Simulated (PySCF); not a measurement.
Isomers of C2H6BN.

All values: PBE0/pcSseg-1 (PySCF) at PBE0-D3(BJ)/def2-SVP geometries, gas phase, one conformer each.

Question: Rank by the lowest IAO charge on any atom, highest value first.
A. `BN1CC1`
B. `[BH3-][N+]#CC`
C. `[H]B([H])([H])<-[C-]#[N+]C`

Answer: A (-0.202 e), B (-0.446 e), C (-0.542 e).

Question: Rank by the lowest Hirshfeld charge on any atom, highest value first.
A. `BN1CC1`
B. `[H]B([H])([H])<-N#CC`
C. `[H]B([H])([H])<-[C-]#[N+]C`

Answer: B (-0.096 e), A (-0.115 e), C (-0.131 e).

All values together:

```
                    SMILES  μ (D)  HOMO (eV)  LUMO (eV)  lowest IAO charge (e)  highest IAO charge (e)  lowest Hirshfeld charge (e)  highest Hirshfeld charge (e)
                    BN1CC1   2.34      -7.85       0.01             -0.202 (N)              +0.148 (H)                   -0.115 (N)                    +0.088 (B)
             [BH3-][N+]#CC   7.36      -7.65      -0.43             -0.446 (C)              +0.209 (C)                   -0.096 (B)                    +0.169 (C)
      [H]B([H])([H])<-N#CC   7.37      -7.65      -0.43             -0.446 (C)              +0.209 (C)                   -0.096 (B)                    +0.169 (C)
[H]B([H])([H])<-[C-]#[N+]C   6.45      -8.09      -0.18             -0.542 (B)              +0.297 (C)                   -0.131 (B)                    +0.154 (C)
```

Cost: 4 timed runs behind this (PBE0/pcSseg-1 NMR shielding; inputs of 10 atoms) took 5.1 to 13 s of wall time each, on one thread of Arm Neoverse N1 (where recorded). Some hosts were shared with other jobs, which can slow a run.
